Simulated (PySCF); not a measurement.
Ligand exchange on a metal centre used in film growth or etching (Ti F-CH3). All species are isolated molecules in the gas phase. One relaxed conformer stands for each flexible species; it need not be the lowest. All members: neutral, multiplicity 1. Level: B3LYP-D3(BJ)/def2-TZVP // BP86-D3(BJ)/def2-SVP (PySCF), beside PBE-D3(BJ)/def2-TZVP // BP86-D3(BJ)/def2-SVP (PySCF) at the same geometries. B3LYP has the VWN-RPA correlation part, as in Gaussian.  Orbital energies are measured against the vacuum level.

| species | LUMO, PBE (eV) | LUMO, B3LYP-D3(BJ) (eV) |
|---|---|---|
| [Ti(F)4] | -4.10 | -3.55 |
| [Ti(F)3(CH3)] | -3.62 | -2.87 |
| [Ti(F)2(CH3)2] | -3.37 | withheld |
| [Ti(F)(CH3)3] | -2.99 | -2.06 |
| [Ti(CH3)4] | -2.67 | -1.66 |

Q: Fit y = a + b·x, y being the LUMO at the first level, to the 4 complete rows by least squares, with x = the PBE value in eV. Give a, b and the rms residual, and predict the withheld value.

A: Means of the 4 rows: x̄ = -3.345, ȳ = -2.535 eV. Σ(x − x̄)² = 1.2273 and Σ(x − x̄)(y − ȳ) = 1.6177, so b = 1.318 and a = ȳ − b·x̄ = 1.874 eV. The rms residual is 0.019 eV. At x = -3.37 the line gives -2.57 eV. The run for [Ti(F)2(CH3)2] gave -2.51 eV, so the line is off by 0.06 eV, more than twice the rms residual.

Codes: PySCF.
